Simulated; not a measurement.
A set of 12 reactions (ligand exchange), with CCSD(T)/CBS values in kJ/mol:

```csv
reaction,ΔE
`C#[C][Al]([Cl])[Cl]` + HBr → `[Cl][Al]([Cl])[Br]` + `C#C`,-94.9
`F[Si](F)(F)[Si](F)(F)F` + `N[SiH](O)O` → `O[SiH](O)N[Si](F)(F)F` + `F[SiH](F)F`,-124.0
`[OH][Sn]([F])([F])[SiH3]` + `CC(C)S` → `CC(C)S[SiH3]` + `[OH][SnH]([F])[F]`,-11.0
`BBC[SiH3]` + `C[NH][GeH3]` → `B[N](C)[GeH3]` + `BC[SiH3]`,-167.1
`[SiH3]C1=NCO1` + `[OH][Ga]([OH])[Cl]` → `[OH][Ga]([Cl])[O][SiH3]` + `C1=NCO1`,-103.1
`[SiH3][SiH]1CC1` + PH₃ → `P[SiH]1CC1` + SiH₄,-17.2
`[OH][Ti]([OH])([OH])[SeH]` + H₂Se → `[OH][Ti]([OH])([SeH])[SeH]` + H₂O,5.6
`[SiH3]O[SiH](Cl)Cl` + `[OH][GeH3]` → `Cl[SiH](Cl)[O][GeH3]` + `O[SiH3]`,-5.0
`SBS` + CH₃NH₂ → `CNBS` + H₂S,-47.6
`N[B]([SiH3])[SbH2]` + H₂S → `[SiH3]S` + `N[BH][SbH2]`,-63.8
`O[SiH2][GeH2][OH]` + H₂S → `[OH][GeH2][SH]` + `O[SiH3]`,-52.6
`[SiH]Br` + H–F → `F[SiH]` + HBr,-22.4
```

Calculated with an electronic-structure code (gas phase, PBE0-D4/def2-TZVP geometries, no zero-point term in ΔE). CBS: MP2 limit from def2 TZ/QZ plus the TZ coupled-cluster correction, frozen cores. This one scheme is used for every species. Functionals use def2-TZVPP. B3LYP here is the variant with VWN-RPA as its local correlation; programs differ in this. def2 core potentials past Kr. For Br, Ga, Ge, Sb, Se, Sn, Ti outer-core shells are correlated without core-valence functions, which leaves a few kJ/mol of doubt a bond. Scalar relativity is left out up to krypton. One conformer a species, not always the lowest.

**Question.** Give the mean, mean absolute and largest difference (level minus CCSD(T)/CBS, kJ/mol) for: B3LYP-D4, ωB97X-V, ωB97M-V, B2PLYP, r2SCAN, PBE0, B3LYP, HF/def2-TZVPP, CCSD/def2-TZVPP, MP2/def2-QZVPP, SCS-MP2/def2-QZVPP, HF/CBS(def2), MP2/CBS(def2), CCSD/CBS(def2). (Best estimate.)

**Answer.** The program gave:
| level | mean | mean absolute | largest |
| --- | --- | --- | --- |
| B3LYP-D4 | 2.5 | 3.7 | 11.2 |
| ωB97X-V | 2.0 | 4.3 | 20.9 |
| ωB97M-V | -0.2 | 3.4 | 16.1 |
| B2PLYP | -0.3 | 3.2 | -7.7 |
| r2SCAN | 2.5 | 3.3 | 10.9 |
| PBE0 | 5.3 | 5.6 | 15.9 |
| B3LYP | 3.4 | 6.1 | 18.3 |
| HF/def2-TZVPP | -4.8 | 11.4 | 30.1 |
| CCSD/def2-TZVPP | -0.3 | 3.9 | 15.3 |
| MP2/def2-QZVPP | -4.4 | 4.9 | -11.6 |
| SCS-MP2/def2-QZVPP | -3.8 | 4.1 | -8.0 |
| HF/CBS(def2) | -5.4 | 12.1 | 30.1 |
| MP2/CBS(def2) | -4.1 | 5.3 | -14.1 |
| CCSD/CBS(def2) | 0.1 | 2.5 | 9.4 |

The largest T1 diagnostic in the set is 0.023, for `[OH][Ti]([OH])([OH])[SeH]` (customary mark 0.02).

CCSD(T)/CBS is a level of theory with its own doubt, and the functionals carry their triple-zeta basis error, so these figures describe this set and don't rank the functionals.

Wall-clock times of runs on species here (2 to 15 atoms): PBE0-D4/def2-TZVPP single point (44 runs), 0.15 to 6.5 s each on 2 to 4 threads, plus one NVIDIA H100 GPU for 3 of the runs; wB97X-V/def2-TZVPP single point (44 runs), 0.4 to 15 s each on 2 to 4 threads, plus one NVIDIA H100 GPU for 3 of the runs; MP2/def2-QZVPP single point (31 runs), 3.6 to 35 s each on 2 to 4 threads, plus one NVIDIA H100 GPU for 6 of the runs; PBE0-D4/def2-TZVP vibrational analysis (39 runs), 0.8 s to 4.3 min each on 2 to 4 threads, plus one NVIDIA H100 GPU for 3 of the runs. They ran on various AMD EPYC, Arm Neoverse and Intel Xeon processors (where recorded). Some hosts and some GPUs were shared, and the program was a development build.
